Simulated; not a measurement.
The numbers below are computed, except where a source is named.
All-electron atom: Mc I in [Rn] 5f14 6d10 7s2 7p3 (a chosen configuration; the ground configuration is not known).

Level of theory: scalar-relativistic Kohn-Sham, LDA (Slater exchange, VWN5 correlation), spin-unpolarised, spherical densities, point nucleus; hard spherical wall at 1.5 bohr (a radial shooting solver on a logarithmic mesh with Libxc functionals).

Energy parts (eV):
part                       energy
total                 -1374755.89
kinetic                1933880.04
electron-nucleus      -3794563.67
Hartree                 505346.07
exchange-correlation    -19418.34

Orbitals (lengths in bohr, moments of r in powers of bohr; <r^-3> diverges for s and p1/2; r(max) is where P^2 peaks):
orbital,occ.,eigenvalue (eV),r(max),<r^-3>,<r>,<1/r>
1s,2,-208785.0,0.004776,-,0.009183,209.2
2s,2,-42945.37,0.03212,-,0.03873,49.04
2p,6,-31157.59,0.03072,132800,0.04015,32.55
3s,2,-11414.65,0.09390,-,0.1018,17.14
3p,6,-8293.239,0.1043,35350,0.1133,12.75
3d,10,-6578.726,0.08671,2956,0.1049,11.40
4s,2,-3157.361,0.2088,-,0.2176,7.418
4p,6,-2154.843,0.2382,10340,0.2486,5.802
4d,10,-1505.064,0.2414,816.6,0.2573,5.167
4f,14,-913.8216,0.2029,191.2,0.2439,4.795
5s,2,-707.3208,0.4165,-,0.4304,3.482
5p,6,-378.2745,0.4863,2919,0.5095,2.743
5d,10,-145.6181,0.5384,198.5,0.5809,2.310
5f,14,63.7322,0.6022,33.51,0.6786,1.877
6s,2,-18.8896,0.8357,-,0.8388,1.625
6p,6,85.6199,0.9761,932.6,0.9196,1.447
6d,10,186.3572,1.060,93.39,0.9429,1.441
6f,0,304.8347,1.122,29.57,0.9104,1.542
7s,2,315.7155,1.189,-,0.9345,1.659
7p,3,451.6807,1.231,1556,0.9126,1.684
7d,0,575.7374,1.254,156.9,0.8893,1.725

The highest occupied level is 7p at 451.68 eV. The configuration is held as typed, so some empty levels lie below it. The density falls to 0.001 e/bohr^3 at r = 1.49 bohr. The pressure on the wall is 346000 GPa.

Timing: the run behind this took 0.19 s of wall time on one thread (processor not recorded).
